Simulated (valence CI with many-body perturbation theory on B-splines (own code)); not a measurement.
The numbers below are computed, except where a source is named.
Pa⁵⁹⁺: what the settings do

Level of theory: valence CI with perturbative core correlation (CI+MBPT): four valence electrons over a frozen Dirac-Fock core [Ar] 3d10, a basis of 6 s, 6 p, 5 d, 3 f, 1 g functions for each j, with the one-electron correlation potential Σ1, the two-electron term Σ2, the three-electron term Σ3, Breit, model QED; selected CI, second order for the rest, scaled by the run's own slope (own B-spline code, finite nucleus).

No measured spectrum was set against this ion. As an estimate, large intervals hold to a few tenths of a per cent, small ones and those within an open d or f shell to about a per cent.

The reference run has the lowest level (4s^2 4p1/2^2) J=0 and an ionisation energy of 4078.85 eV. Its largest variational space holds 10000 state functions.

Levels are named by their leading jj configuration (3d3/2^4 stands for four electrons in 3d with j = 3/2), which in mixed levels can hold well under half, so a name can repeat and another be missing.

| Level | Reference (cm⁻¹) | Shift (cm⁻¹) |
| --- | --- | --- |
| (4s^2 4p1/2 4p3/2) J=1 | 2318780 | -1378 |
| (4s^2 4p1/2 4p3/2) J=2 | 2364660 | -1372 |
| (4s 4p1/2^2 4p3/2) J=2 | 3478110 | +21621 |
| (4s 4p1/2^2 4p3/2) J=1 | 3634990 | +20948 |
| (4s^2 4p1/2 4d3/2) J=2 | 4047010 | +4281 |
| (4s^2 4p1/2 4d3/2) J=1 | 4255210 | +5115 |
| (4s^2 4p1/2 4d5/2) J=2 | 4638640 | +3376 |
| (4s^2 4p1/2 4d5/2) J=3 | 4649570 | +3138 |
| (4s^2 4p3/2^2) J=2 | 4719180 | -2600 |
| (4s^2 4p3/2^2) J=0 | 4818790 | -2569 |
| (4s 4p1/2^2 4d3/2) J=1 | 5219630 | +27445 |
| (4s 4p1/2^2 4d3/2) J=2 | 5262790 | +27391 |

The ionisation energy moves by +0.34 eV.

(1) Which of these changes was made?
A. logarithmic knot step 0.27 → 1.1
B. orbitals per symmetry with explicit Σ2 and valence Breit (the others get mean screening factors) 5 → 1; QED terms on → off
C. correlating orbitals by l 3 3 3 2 1 → 2 5 4 3 1

## Answers

(1) B. orbitals per symmetry with explicit Σ2 and valence Breit (the others get mean screening factors) 5 → 1; QED terms on → off.

Timing: 4 timed runs behind this needed 19 to 30 s of wall time each, on one thread of Arm Neoverse V1. The hosts were shared, so the times are rough.
